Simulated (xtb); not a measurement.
Harmonic IR lines of one isomer of C$_{11}$H$_{7}$N, unscaled. Level of theory: GFN2-xTB (xtb).

wavenumber (cm⁻¹): 738 (w), 804 (w), 1067 (w), 1376 (w), 1410 (w), 1417 (m), 1458 (w), 1504 (w), 1585 (m), 2353 (vs), 3060 (w), 3067 (w), 3146 (w)

Task: Name which structure gives these lines.
(A) `N#Cc1ccccc2cccc1-2`
(B) `N#Cc1ccc2cccccc1-2`
(C) `N#Cc1ccc2cccc-2cc1`
(D) `N#Cc1cccc2cccc-2c1`

Result: B, `N#Cc1ccc2cccccc1-2`
